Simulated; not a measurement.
Rn80+, 6 electrons, occupied as [He] 2s2 2p2 (the NIST ground configuration).

All-electron calculation, scalar-relativistic Kohn-Sham, r2SCAN, spin-polarised, spherical densities, finite nucleus; open shells are filled with parallel spins first (spin-orbit coupling, left out, can overturn this in heavy ions); meta-GGA in the generalised Kohn-Sham scheme; Fermi nuclear charge, rms radius 5.6915 fm. Program: a radial shooting solver on a logarithmic mesh with Libxc functionals.

Energy parts (hartree):
part                       energy
total                 -12085.5583
kinetic                14940.4313
electron-nucleus      -27340.2420
Hartree                  424.4081
exchange-correlation    -110.1558

Orbitals (lengths in bohr, moments of r in powers of bohr; <r^-3> diverges for s and p1/2; r(max) is where P^2 peaks; r(90%) holds 90 % of the orbital's charge):
orbital  occ.  eigenvalue (hartree)  r(90%)    r(max)  <r^-3>      <r^2>
1s up       1             -3987.442  0.0276  0.009116       -  0.0003136
1s down     1             -3984.997  0.0276  0.009113       -  0.0003131
2s up       1             -981.0681  0.0952   0.05242       -   0.004457
2s down     1             -977.0236  0.0953   0.05248       -   0.004473
2p up       2             -885.3091  0.0904   0.04368   38930   0.003773
2p down     0             -880.5649  0.0907   0.04378   38770   0.003794

The highest occupied level is 2p up at -24090 eV. The density falls to 0.001 e/bohr^3 at r = 0.26 bohr. The electron density at the nucleus is 3.983e+06 e/bohr^3 (large components only). Summed over all electrons, <r^2> = 0.01710 bohr^2, which gives a Langevin (diamagnetic) susceptibility term of -0.0135 x 10^-6 cm^3/mol. The spin density at the nucleus is -308 e/bohr^3 (1s -1940, 2s 1632).

The calculation behind this took 0.06 s (wall time) on one thread (processor not recorded).
